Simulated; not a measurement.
Other settings, tried on 1-ethyl-3-methylimidazolium tris(triflyl)methide (C₁₀H₁₁F₉N₂O₆S₃).

```yaml
crystal:
  periodic: [false, false, false]
  atoms:
    - {symbol: C, position_ang: [4.052812, 1.862253, 1.693920]}
    - {symbol: C, position_ang: [3.012085, 0.810922, 1.349162]}
    - {symbol: N, position_ang: [1.692580, 1.114694, 1.917981]}
    - {symbol: C, position_ang: [1.190338, 0.643162, 3.110241]}
    - {symbol: C, position_ang: [-0.088515, 1.116497, 3.219751]}
    - {symbol: N, position_ang: [-0.336869, 1.875159, 2.098428]}
    - {symbol: C, position_ang: [-1.650674, 2.344593, 1.670587]}
    - {symbol: C, position_ang: [0.746587, 1.847729, 1.317759]}
    - {symbol: H, position_ang: [5.018630, 1.579297, 1.250370]}
    - {symbol: H, position_ang: [4.189852, 1.956543, 2.782183]}
    - {symbol: H, position_ang: [3.772527, 2.847642, 1.291272]}
    - {symbol: H, position_ang: [2.861888, 0.706470, 0.263798]}
    - {symbol: H, position_ang: [3.290243, -0.181591, 1.732723]}
    - {symbol: H, position_ang: [1.775229, 0.006871, 3.769412]}
    - {symbol: H, position_ang: [-0.845439, 0.957302, 3.983188]}
    - {symbol: H, position_ang: [-2.149879, 1.538416, 1.107411]}
    - {symbol: H, position_ang: [-1.526136, 3.218192, 1.018445]}
    - {symbol: H, position_ang: [-2.231219, 2.631224, 2.556089]}
    - {symbol: H, position_ang: [0.817714, 2.259931, 0.313677]}
    - {symbol: O, position_ang: [-3.582204, -1.095264, -2.479206]}
    - {symbol: S, position_ang: [-2.761083, -0.743623, -1.320764]}
    - {symbol: O, position_ang: [-2.875150, 0.579814, -0.694255]}
    - {symbol: C, position_ang: [-1.135712, -1.150648, -1.734356]}
    - {symbol: S, position_ang: [0.103659, -0.688562, -0.665680]}
    - {symbol: O, position_ang: [-0.551178, -0.496954, 0.650335]}
    - {symbol: O, position_ang: [1.045909, 0.346105, -1.137992]}
    - {symbol: C, position_ang: [1.231483, -2.190111, -0.355007]}
    - {symbol: F, position_ang: [0.615942, -3.328637, -0.609314]}
    - {symbol: F, position_ang: [1.535900, -2.141926, 0.957125]}
    - {symbol: F, position_ang: [2.360229, -2.103419, -1.032946]}
    - {symbol: S, position_ang: [-0.722855, -1.812410, -3.276087]}
    - {symbol: O, position_ang: [-1.556851, -2.937588, -3.675619]}
    - {symbol: O, position_ang: [0.745650, -1.900897, -3.245816]}
    - {symbol: C, position_ang: [-1.097304, -0.444492, -4.536397]}
    - {symbol: F, position_ang: [-1.127568, 0.745946, -3.938722]}
    - {symbol: F, position_ang: [-2.255577, -0.666390, -5.133706]}
    - {symbol: F, position_ang: [-0.125472, -0.447919, -5.444429]}
    - {symbol: C, position_ang: [-3.261173, -1.952016, 0.062964]}
    - {symbol: F, position_ang: [-4.459320, -2.443220, -0.228711]}
    - {symbol: F, position_ang: [-2.390825, -2.950277, 0.163706]}
    - {symbol: F, position_ang: [-3.328236, -1.312786, 1.228459]}
basis:
  gaussian: {orbitals: 6-31G, final_grid: {core_spheres: 5, valence_spheres: 4, degree: 11}, nuclear_model: gaussian, point_charges: [{charge: 1.00, position_ang: [8.279, 0.771, 0.648]}]}
hamiltonian: {xc: {name: r2SCAN}, dispersion: d4}
accuracy: high
scf: {omitted_lower_state_checks: [starts]}
output: {forces: true}
```

```sh
$ dft run in.yaml --threads 2 --pin off --events-out ev --progress --plain --max-ram 32768MiB --backend cuda --devices 0, --max-vram 18GiB
```

It prints (some lines left out):

```
Functional definition: r2SCAN
7901 factors; integrals over basis functions are off by at most 5.3e-8 eV
mean field evaluation 1: about -82656.6496 eV, gradient 1.5e2 eV
mean field evaluation 2: about -82380.2940 eV, gradient 3.8e2 eV
mean field evaluation 4: about -82701.7603 eV, gradient 3.6e1 eV
mean field evaluation 8: about -82704.4353 eV, gradient 1.5e0 eV
mean field evaluation 16: about -82704.5819 eV, gradient 1.7e-2 eV
mean field evaluation 32: about -82704.5819 eV, gradient 7.2e-8 eV
mean field -82704.58187689 eV, -3039.3373247968 hartree, gradient 8.4e-8 eV, S^2 0.000000; 0 other end points of the search recorded, 0 dependent functions left out
reference -82704.58187742 eV, -3039.3373248163 hartree; 131, 131 occupied and 173, 173 virtual orbitals, 7901 factors
Total energy: -82705.17790442 eV, -3039.3592284045 hartree
Atom 0 force     0.261385     0.287650     0.167418 eV/Å
Atom 1 force    -0.211322    -0.426103    -0.169623 eV/Å
Atom 2 force     0.364847    -0.118284    -0.278080 eV/Å
Atom 3 force     0.108752    -0.551940     1.045967 eV/Å
Atom 4 force    -0.274385    -0.435542     0.770095 eV/Å
Atom 5 force     0.083287    -0.001757    -0.076602 eV/Å
Atom 6 force    -0.639295     0.273999    -0.190850 eV/Å
Atom 7 force    -0.081167     0.979703    -1.189477 eV/Å
Atom 8 force    -0.104835     0.015092    -0.000877 eV/Å
Atom 9 force    -0.031062     0.027248    -0.118576 eV/Å
Atom 10 force     0.016413    -0.120141     0.066527 eV/Å
Atom 11 force     0.127564    -0.132245     0.028162 eV/Å
Atom 12 force    -0.118942     0.151545     0.031701 eV/Å
Atom 13 force    -0.191973     0.276929    -0.245596 eV/Å
Atom 14 force     0.240057     0.062163    -0.239057 eV/Å
Atom 15 force     0.099901     0.197964     0.136696 eV/Å
Atom 16 force    -0.007013    -0.220923     0.161629 eV/Å
Atom 17 force     0.155283    -0.051637    -0.246091 eV/Å
Atom 18 force    -0.078478    -0.213485     0.359015 eV/Å
Atom 19 force    -4.847219    -2.060986    -7.127189 eV/Å
Atom 20 force     3.970630    -4.053285     2.831475 eV/Å
Atom 21 force    -0.653451     7.808164     3.618153 eV/Å
Atom 22 force     0.236507    -0.006175     0.078425 eV/Å
Atom 23 force    -1.525551    -5.346421    -3.766610 eV/Å
Atom 24 force    -3.449876     1.056238     7.150060 eV/Å
Atom 25 force     5.453757     5.963084    -2.468261 eV/Å
Atom 26 force    -0.199774     0.389478     0.192708 eV/Å
Atom 27 force    -1.318446    -2.105118    -0.605959 eV/Å
Atom 28 force     0.489253     0.201856     1.991698 eV/Å
Atom 29 force     2.178215     0.302090    -1.340702 eV/Å
Atom 30 force    -2.932984     5.424191     1.502391 eV/Å
Atom 31 force    -5.023657    -7.066100    -2.490970 eV/Å
Atom 32 force     8.623461    -0.583866     0.347858 eV/Å
Atom 33 force    -0.200323    -0.201991    -0.178217 eV/Å
Atom 34 force     0.055987     2.139351     1.341716 eV/Å
Atom 35 force    -2.099494    -0.552827    -0.909805 eV/Å
Atom 36 force     1.877598    -0.085246    -1.424498 eV/Å
Atom 37 force    -0.158248    -0.040779     0.022987 eV/Å
Atom 38 force    -2.030025    -0.711990    -0.639799 eV/Å
Atom 39 force     1.731061    -1.763812     0.016744 eV/Å
Atom 40 force     0.045187     1.317391     1.903375 eV/Å
Dipole moment:     0.928231     1.665282     2.737955 e Å
Checks for a lower state left out: starts
```

It took 20 s on 2 threads of AMD EPYC 7R13 on a shared host and a share (18 GiB) of an NVIDIA H100 80GB HBM3, peak host memory 1.7 GiB.
